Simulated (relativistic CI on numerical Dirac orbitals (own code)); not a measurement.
# Forbidden lines of Rf33+

Calculated at this level of theory: Dirac-Coulomb-Breit CI, separate exchange-only KLI orbitals for each configuration, QED by a radiative potential, unscaled Slater integrals (own radial code, finite nucleus).

Configuration list (outside the closed core [Kr] 4d10 4f14): 5s2 5p6 5d3, 5s2 5p6 5d2 5f, 5s2 5p5 5d4, 5s2 5p6 5d2 5g, 5s2 5p6 5d2 6s, 5s2 5p5 5d3 5f, 5s 5p6 5d4, 5s2 5p6 5d 5f 6s, 5s2 5p6 5d2 6p, 5s2 5p5 5d3 5g, 5s 5p6 5d3 5f, 5s2 5p6 5d 6s 6p, 5s2 5p6 5d2 6d, 5s2 5p6 5d 5f 5g, 5s2 5p5 5d3 6s, 5s 5p6 5d3 5g, 5s2 5p6 5d2 6f, 5s2 5p6 5d 5g 6p, 5s2 5p6 5d2 7s, 5s2 5p6 5d2 7p, 5s2 5p6 5d2 6g, 5s 5p6 5d2 5f 6s, 5s2 5p6 5d2 7d, 5s2 5p6 5d 5f2, 5s2 5p6 5f3, 5s2 5p6 5f2 5g, 5s2 5p6 5f2 6s, 5s2 5p5 5d 5f3, 5s2 5p6 5d 6s2, 5s2 5p6 5f 6s2, 5s2 5p6 5g 6s2, 5s2 5p5 5d 5f 6s2, 5s2 5p6 5d 6p2, 5s2 5p6 5f 6p2, 5s2 5p6 5g 6p2, 5s2 5p6 6s 6p2, 5s2 5p5 5d 5f 6p2. Double excitations out of closed p, d and f shells are left out; levels of such configurations are missing from the list, as are those of other unlisted configurations, and high levels can miss mixing partners. These lack a partner that the ground configuration has and come out too high: 5s2 5p6 5d2 6p, 5s2 5p5 5d3 5g, 5s 5p6 5d3 5f, 5s2 5p6 5d2 6d, 5s2 5p5 5d3 6s.

| λ vac (Å) | Lower | Upper | Type | A (s⁻¹) | log gf |
| --- | --- | --- | --- | --- | --- |
| 49.334 | 5s2 5p6 5d3 4F_3/2 [1] | 5s2 5p6 5d2 6s 4P_1/2 [187] | E2 | 8.35e+07 | -4.22 |
| 50.247 | 5s2 5p6 5d3 4F_5/2 [2] | 5s2 5p6 5d2 6s 4F_7/2 [212] | E2 | 6.10e+07 | -3.73 |
| 50.506 | 5s2 5p6 5d3 4F_3/2 [1] | 5s2 5p6 5d2 6s 4F_5/2 [176] | E2 | 9.66e+07 | -3.65 |
| 50.581 | 5s2 5p6 5d3 4P_3/2 [3] | 5s2 5p6 5d2 6s 4F_7/2 [212] | E2 | 2.46e+07 | -4.12 |
| 50.720 | 5s2 5p6 5d3 4F_3/2 [1] | 5s2 5p6 5d2 6s 4F_3/2 [170] | E2 | 3.65e+07 | -4.25 |
| 50.894 | 5s2 5p6 5d3 2H_9/2 [4] | 5s2 5p6 5d2 6s 4F_7/2 [212] | E2 | 1.30e+07 | -4.39 |
| 50.896 | 5s2 5p6 5d3 2G_7/2 [5] | 5s2 5p6 5d2 6s 4F_7/2 [212] | E2 | 1.84e+07 | -4.24 |
| 52.404 | 5s2 5p6 5d3 2D_5/2 [7] | 5s2 5p6 5d2 6s 4F_7/2 [212] | E2 | 5.28e+06 | -4.76 |
| 54.140 | 5s2 5p6 5d3 4F_5/2 [2] | 5s2 5p6 5d2 6s 4P_1/2 [187] | E2 | 2.19e+07 | -4.72 |
| 55.554 | 5s2 5p6 5d3 4F_5/2 [2] | 5s2 5p6 5d2 6s 4F_5/2 [176] | E2 | 1.89e+07 | -4.28 |
| 55.814 | 5s2 5p6 5d3 4F_5/2 [2] | 5s2 5p6 5d2 6s 4F_3/2 [170] | E2 | 4.75e+07 | -4.05 |
| 55.928 | 5s2 5p6 5d3 4F_7/2 [8] | 5s2 5p6 5d2 6s 4F_7/2 [212] | E2 | 2.99e+07 | -3.95 |
| 55.963 | 5s2 5p6 5d3 4P_3/2 [3] | 5s2 5p6 5d2 6s 4F_5/2 [176] | E2 | 7.23e+06 | -4.69 |
| 56.227 | 5s2 5p6 5d3 4P_3/2 [3] | 5s2 5p6 5d2 6s 4F_3/2 [170] | E2 | 4.07e+07 | -4.11 |
| 56.312 | 5s2 5p6 5d3 4F_9/2 [9] | 5s2 5p6 5d2 6s 4F_7/2 [212] | E2 | 3.84e+07 | -3.84 |
| 56.346 | 5s2 5p6 5d3 2H_9/2 [4] | 5s2 5p6 5d2 6s 4F_5/2 [176] | E2 | 8.02e+07 | -3.64 |
| 56.350 | 5s2 5p6 5d3 2G_7/2 [5] | 5s2 5p6 5d2 6s 4F_5/2 [176] | E2 | 4.35e+07 | -3.91 |
| 56.617 | 5s2 5p6 5d3 2G_7/2 [5] | 5s2 5p6 5d2 6s 4F_3/2 [170] | E2 | 3.00e+07 | -4.24 |
| 56.652 | 5s2 5p6 5d3 4P_1/2 [6] | 5s2 5p6 5d2 6s 4F_3/2 [170] | E2 | 2.22e+07 | -4.37 |
| 56.653 | 5s2 5p6 5d3 2D_5/2 [7] | 5s2 5p6 5d2 6s 4P_1/2 [187] | E2 | 1.25e+08 | -3.92 |
| 57.037 | 5s2 5p6 5d3 2H_11/2 [13] | 5s2 5p6 5d2 6s 4F_7/2 [212] | E2 | 1.67e+07 | -4.19 |
| 454.87 | 5s2 5p6 5d3 4P_3/2 [3] | 5s2 5p6 5d3 4P_5/2 [12] | M1 | 9.59e+04 | -4.75 |
| 466.39 | 5s2 5p6 5d3 4F_7/2 [8] | 5s2 5p6 5d3 2G_9/2 [17] | M1 | 1.56e+05 | -4.29 |
| 472.20 | 5s2 5p6 5d3 4P_3/2 [3] | 5s2 5p6 5d3 4P_3/2 [10] | M1 | 1.65e+05 | -4.66 |
| 472.53 | 5s2 5p6 5d3 2H_9/2 [4] | 5s2 5p6 5d3 2H_11/2 [13] | M1 | 5.53e+04 | -4.65 |
| 494.56 | 5s2 5p6 5d3 4F_9/2 [9] | 5s2 5p6 5d3 2G_9/2 [17] | M1 | 1.11e+05 | -4.39 |
| 494.66 | 5s2 5p6 5d3 4F_5/2 [2] | 5s2 5p6 5d3 4F_7/2 [8] | M1 | 1.94e+05 | -4.24 |
| 517.88 | 5s2 5p6 5d3 4F_3/2 [1] | 5s2 5p6 5d3 4P_3/2 [3] | M1 | 1.04e+05 | -4.77 |
| 528.93 | 5s2 5p6 5d3 2H_9/2 [4] | 5s2 5p6 5d3 4F_9/2 [9] | M1 | 8.85e+04 | -4.43 |
| 555.76 | 5s2 5p6 5d3 4F_3/2 [1] | 5s2 5p6 5d3 4F_5/2 [2] | M1 | 1.33e+05 | -4.43 |

Terms are leading LS components. Brackets give the number of a level in order of energy, since labels repeat. The list gives strong lines, with weight on those to low levels, among the lowest 400 of 9538 levels, so that lines to higher ones, which can be the strongest, are missing. Levels whose partners in the same complex of configurations lie outside the list can be far off, and so can their lines. Rates are taken at the computed energies, electric ones in the length gauge.

At this charge energies of transitions that change n are usually good to better than 1 %, and those within a shell (Δn = 0) to a few per cent. Terms inside the open d or f shell come out 10 to 20 % too wide with unscaled integrals.

LS names give the leading component of a level, which can be under half, so a name can repeat, a term be missing and a line seem to break the LS rules.

Time and hardware: the run behind this took 10 s (wall time) on one thread of Intel Xeon 6975P-C (Granite Rapids). The host was shared, so the time is rough.
